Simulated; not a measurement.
Consider the ligand exchange at a Ge–C bond: `[SiH3]S[CH2][GeH3]` + `N[SiH](O)F` → `O[SiH](F)[NH][GeH3]` + `CS[SiH3]`.

Program: an electronic-structure code. Geometries: PBE0-D4/def2-TZVP. ΔE: electronic, gas phase. CCSD(T)/CBS is the MP2 limit (def2-TZVPP, def2-QZVPP) plus CCSD(T) − MP2 in def2-TZVPP, frozen cores. This one scheme is used for every species. For Ge outer-core shells are correlated without core-valence functions, which leaves a few kJ/mol of doubt a bond. Scalar relativity is left out up to krypton. One conformer a species, not always the lowest.

```
              species  HF/def2-QZVPP energy (Eh)
 `[SiH3]S[CH2][GeH3]`                -2804.46716
         `N[SiH](O)F`                 -520.32087
`O[SiH](F)[NH][GeH3]`                -2596.89859
           `CS[SiH3]`                 -727.90386
```

(1) Work out ΔE.

(2) What do rigid-rotor, harmonic-oscillator terms from PBE0-D4/def2-TZVP frequencies (298.15 K, 1 bar) make of the CCSD(T)/CBS value? (An estimate is asked.)

Largest T1 diagnostic among the species: 0.012.

Results:

(1) ΔE = (-2596.89859) + (-727.90386) − (-2804.46716) − (-520.32087) = -0.01442 Eh = -37.9 kJ/mol. CCSD(T)/CBS gives -22.0 kJ/mol.

(2) The program gave: ΔZPE = +0.2 kJ/mol, ΔH = -21.3 kJ/mol, ΔS = 12 J/(mol·K), ΔG = -24.9 kJ/mol. Modes under 50 cm⁻¹ make the entropy rough.

From BLYP to BHLYP (50 % exact exchange), in def2-TZVPP and without D4, ΔE moves by −4.9 kJ/mol. Leaving LDA and LC-ωPBE aside and taking each functional with its dispersion term where it has one, the values, not all of them listed here, spread over 9.9 kJ/mol, from BHLYP-D4 to PBE-D4. LDA lies +3.4 kJ/mol from PBE without D4. In def2-TZVPP, CCSD(T) changes the Hartree–Fock value by +11.8 kJ/mol (the triples alone add +1.2 kJ/mol) and MP2 changes it by +13.8 kJ/mol.

Wall-clock times of runs on species here (8 to 12 atoms): LC-wPBE/def2-TZVPP single point (4 runs), 1.2 to 4.2 s each on 2 to 4 threads; PBE0-D4/def2-TZVP vibrational analysis (4 runs), 39 s to 3.5 min each on 2 to 4 threads, plus one NVIDIA H100 GPU for one of the runs. They ran on AMD EPYC 7R13 or Arm Neoverse V2 (where recorded). Some hosts and some GPUs were shared, and the program was a development build.
